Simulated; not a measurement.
Fm LXXXVI, configuration [Ne] 3s2 3p3.

All-electron calculation, scalar-relativistic Kohn-Sham, LDA (Slater exchange, VWN5 correlation), spin-polarised, spherical densities, finite nucleus; open shells are filled with parallel spins first (spin-orbit coupling, left out, can overturn this in heavy ions); Fermi nuclear charge, rms radius 5.89 fm (estimated from 0.836 A^(1/3) + 0.57 fm). Program: a radial shooting solver on a logarithmic mesh with Libxc functionals.

Energy parts (eV):
| part | energy |
|---|---|
| total | -667954.57 |
| kinetic | 866766.87 |
| electron-nucleus | -1576657.06 |
| Hartree | 48122.14 |
| exchange-correlation | -6186.53 |

Orbitals (lengths in bohr, moments of r in powers of bohr; r(max) is where P^2 peaks):
orbital  occ.  eigenvalue (eV)  <1/r>    r(max)
1s up       1        -150940.0  143.6  0.006925
1s down     1        -150921.4  143.7  0.006925
2s up       1        -35695.09  34.24   0.04209
2s down     1        -35679.62  34.24   0.04210
2p up       3        -30326.47  27.17   0.03682
2p down     3        -30307.26  27.17   0.03684
3s up       1        -14278.82  13.37    0.1159
3s down     1        -14228.99  13.37    0.1159
3p up       3        -12744.66  11.40    0.1189
3p down     0        -12695.20  11.39    0.1189

The highest occupied level is 3p up at -12744.7 eV. Spin moment in Bohr magnetons: 3. The spin density at the nucleus is -873.9 e/bohr^3 (1s -946.0, 2s -12.0, 3s 84.2). Summed over all electrons, <r^2> = 0.1125 bohr^2, which gives a Langevin (diamagnetic) susceptibility term of -0.0891 x 10^-6 cm^3/mol. For comparison, the ionisation energy in NIST's Atomic Spectra Database is 12390 eV (theoretical). In exact Kohn-Sham theory the highest level is minus the ionisation energy, but local and semilocal functionals leave it too shallow, through self-interaction and a potential that decays too fast; potentials with the right tail come closer. The electron density at the nucleus is 1.356e+07 e/bohr^3 (large components only).

Run time: the calculation behind this took 0.1 s on one thread (processor not recorded).
